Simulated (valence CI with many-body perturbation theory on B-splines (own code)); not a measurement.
# Db⁹⁸⁺ in brief

Computed by valence CI with perturbative core correlation (CI+MBPT): five valence electrons over a frozen Dirac-Fock core [He], radial functions for each j: 11 s, 11 p, 10 d, 8 f, 5 g, 2 h, with the one-electron correlation potential Σ1 (screened to all orders), the two-electron term Σ2, the three-electron term Σ3, Breit, model QED; selected single and double excitations, second order for the rest, scaled by the run's own slope (own B-spline code, finite nucleus).

The last digits are not significant, and no measured levels were compared; by estimate large intervals hold to a few tenths of a per cent, small ones and those within an open d or f shell to about a per cent. Among the levels kept, up to 6500 cm⁻¹ of a level comes from second order outside the variational space, and about a tenth of that is noise between levels of different J, which matters for small intervals.

Levels are named by their leading jj configuration (3d3/2^4 stands for four electrons in 3d with j = 3/2), which in mixed levels can hold well under half, so a name can repeat and another be missing.

Rates and lifetimes use the calculated energies. Strong lines usually hold to 10 to 20 %, long lifetimes can be off by a factor of two.

Problem. What is the ground level?

Solution. (2s^2 2p1/2^2 2p3/2) J=3/2, composition 50 % 2s²2p³ ²P° + 28 % 2s²2p³ ²D° + 23 % 2s²2p³ ⁴S°, g = 1.263.

Problem. What is the ionisation energy?

Solution. 35334 eV; NIST lists 35300 ± 500 eV (theoretical).

Problem. Name the longest-lived excited levels whose lifetime is computed, and their main decay.

Solution. (2s^2 2p1/2 2p3/2^2) J=5/2 at 7804 eV lives 1.35 ps, mostly by M1 to (2s^2 2p1/2^2 2p3/2) J=3/2.

Problem. Among levels below 32327 eV, which E1 lines absorb most strongly from the ground level?

Solution. to (2s^2 2p1/2^2 3d5/2) J=5/2 at 0.06124 nm, f = 0.532; to (2s^2 2p1/2 2p3/2 3d3/2) J=5/2 at 0.04489 nm, f = 0.416; to (2s 2p1/2^2 2p3/2^2) J=3/2 at 0.1445 nm, f = 0.266.

Problem. How well does LS coupling describe the low levels?

Solution. Among the lowest 20 levels the leading LS term, summed over configurations, holds 63 % on average. For single configurations the figures are 63 % in LS and 100 % in jj coupling. Terms mix most in the J = 3/2 level at 19611 eV, where the leading one holds 36 %.

Run time: a run of the calculation behind this took 1.9 min of wall time on one thread of Arm Neoverse V1. The host was shared with other jobs, which can slow a run.
